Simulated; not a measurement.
Program: an electronic-structure code. Geometries: PBE0-D4/def2-TZVP. ΔE: electronic, gas phase. CCSD(T)/CBS is the MP2 limit (def2-TZVPP, def2-QZVPP) plus CCSD(T) − MP2 in def2-TZVPP, frozen cores. This one scheme is used for every species. Double bonds are as drawn, so ΔE can hold a change between cis and trans. Functionals use def2-TZVPP. B3LYP here is the variant with VWN-RPA as its local correlation; programs differ in this. Each species was taken in one conformer, which may not be the lowest.

Consider the formal exchange of groups at a B–C bond: `BB(C)F` + `C#C/C=C/C` → `BB(F)/C=C/C` + `C#CC`.

`BB(C)F`:

Cartesian coordinates in Å:
```
B -0.811 1.334 0.439
B -0.003 0.229 -0.535
C 0.586 -1.125 -0.012
F 0.174 0.497 -1.836
H -1.996 1.279 0.609
H -0.230 2.183 1.056
H 0.322 -1.374 1.017
H 1.680 -1.074 -0.075
H 0.277 -1.949 -0.664
```

`C#C/C=C/C`:

Cartesian coordinates in Å:
```
C 2.989 0.424 -0.346
C 1.846 0.053 -0.282
C 0.512 -0.419 -0.220
C -0.524 0.317 0.189
C -1.925 -0.170 0.257
H 3.997 0.761 -0.400
H 0.349 -1.449 -0.530
H -0.339 1.344 0.494
H -2.007 -1.208 -0.069
H -2.582 0.442 -0.370
H -2.315 -0.096 1.277
```

`BB(F)/C=C/C`:

```xyz
13

B     1.153   -2.429    1.233
B    -0.027   -1.363    0.678
F    -1.317   -1.714    0.829
C     0.266   -0.002    0.005
C    -0.719    0.802   -0.414
C    -0.550    2.124   -1.069
H     1.629   -3.277    0.530
H     1.592   -2.371    2.348
H     1.292    0.335   -0.144
H    -1.747    0.471   -0.269
H    -1.022    2.127   -2.057
H     0.502    2.391   -1.182
H    -1.051    2.907   -0.489
```

`C#CC`:

```xyz
7

C    -0.782    1.165   -0.960
C    -0.230    0.343   -0.283
C     0.436   -0.650    0.536
H    -1.271    1.894   -1.561
H     0.201   -0.505    1.593
H     0.124   -1.659    0.256
H     1.521   -0.587    0.419
```

```csv
level,ΔE (kJ/mol)
B3LYP-D4,3.0
ωB97M-V,-0.6
B2PLYP,2.2
PBE,7.1
HF/def2-TZVPP,-6.8
MP2/def2-TZVPP,2.7
SCS-MP2/def2-TZVPP,0.5
CCSD/CBS(def2),-0.9
```

Question: What does CCSD(T)/CBS give? (An estimate is asked.)

Answer: the program gave: +0.6 kJ/mol. The listed levels differ from it by 2.4, -1.2, 1.6, 6.5, -7.4, 2.1, -0.1, -1.5 kJ/mol.

Largest T1 diagnostic among the species: 0.012.

In def2-TZVPP, CCSD(T) changes the Hartree–Fock value by +7.4 kJ/mol (the triples alone add +1.4 kJ/mol) and MP2 changes it by +9.6 kJ/mol. From PBE to PBE0 (25 % exact exchange), in def2-TZVPP and without D4, ΔE moves by −3.4 kJ/mol.

CCSD(T)/CBS has its own doubt, a few kJ/mol and more with outer-core shells, so smaller differences from it don't rank the levels.

Wall-clock times of runs on species here (7 to 13 atoms): PBE0-D4/def2-TZVPP single point (4 runs), 0.75 to 3.6 s each; B3LYP-D4/def2-TZVPP single point (4 runs), 0.95 to 6.5 s each; wB97M-V/def2-TZVPP single point (4 runs), 2.6 to 15 s each; MP2/def2-QZVPP single point (3 runs), 11 to 39 s each; PBE0-D4/def2-TZVP vibrational analysis (3 runs), 21 to 75 s each; CCSD(T)/def2-TZVPP single point (4 runs), 7 s to 6 min each. They ran on 2 to 4 threads of various AMD EPYC and Arm Neoverse processors. The hosts were shared with other jobs. The program was a development build.
